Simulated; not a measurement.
Basis-set extrapolation for C5H8O2 (`C=CC(=O)OCC`) (PBE0-D4/def2-TZVP geometry, frozen core, the Gaussian-basis code of the program). Multiplicity 1, RHF reference.

|  | def2-TZVPP | def2-QZVPP |
| --- | --- | --- |
| HF | -343.857777 | -343.873229 |
| MP2 correlation | -1.281407 | -1.371147 |
| CCSD(T) correlation | -1.379522 | not run |

Energies in hartree. Use E(X) = E(∞) + A·exp(−7.88·√X) for Hartree–Fock and E(X) = E(∞) + B·X^(−2.97) for correlation, with X = 3 and 4, and add CCSD(T) minus MP2 of the smaller set to the MP2 limit.

Question: What is the CCSD(T) energy at the basis-set limit?

Answer: HF limit: -343.873229 + (-0.015452) × 0.13774 = -343.87536. MP2 limit: -1.371147 + (-0.089740) × 0.74074 = -1.43762. Higher-order term: -1.379522 − (-1.281407) = -0.09811. Total: -345.41109 hartree, 456.3 kJ/mol below CCSD(T)/def2-TZVPP.

Wall times of runs on this molecule (15 atoms): PBE0-D4/def2-TZVPP single point, 2.1 s; PBE0-D4/def2-TZVP relaxation, 24 s. They ran on one NVIDIA H100 GPU, with 2 threads of AMD EPYC 7R13. The hosts and some GPUs were shared, and the program was a development build.
